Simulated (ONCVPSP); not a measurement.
# Building the ONCV potential for Te (PBE, scalar-relativistic).

| Property | Result |
| --- | --- |
| Element | tellurium (Te) |
| Generator | ONCVPSP 4.0.1 |
| Type | optimised norm-conserving Vanderbilt (ONCV) |
| Functional | PBE |
| Relativity | scalar-relativistic |
| Frozen core | [Kr] 4d10 |
| Valence charge | 6 |
| Reference configuration | 5s1.75 5p4.25 |
| Partial waves | 5s: rc 1.40 bohr, ncon 4, nbas 9, qcut 4.3 1/bohr, 2 projectors, debl 3.5 Ha; 5p: rc 2.40 bohr, ncon 5, nbas 8, qcut 3.1 1/bohr, 3 projectors, debl 2.6 Ha; d scattering state at 0.07 Ha: rc 2.60 bohr, ncon 4, nbas 8, qcut 4.3 1/bohr, 2 projectors, debl 2.8 Ha |
| Local potential | polynomial inside 1.10 bohr (lpopt 1, dvloc0 1 Ha) |
| Core correction | Teter function, fcfact 3.5, rcfact 1.5 |

All-electron outer shells of the reference configuration (PBE, scalar-relativistic, ld1.x):

```
shell  level (eV)  outermost node (bohr)  outermost maximum (bohr)
   4p     -114.77                   0.38                      0.74
   4d      -42.00                   0.36                      0.81
   5s      -15.30                   0.91                      1.80
   5p       -6.09                   1.00                      2.17
```

Q: Does this generation succeed?

A: No. ONCVPSP 4.0.1 stopped with "optimize: ERROR ps0norm > uunorm, code will stop": the continuity conditions at rc already need more norm inside rc than the all-electron wave has, so norm conservation cannot be met. It happened in the s channel.

Timing: the ONCVPSP run behind this lasted 0.37 s of wall time on one thread (processor not recorded).
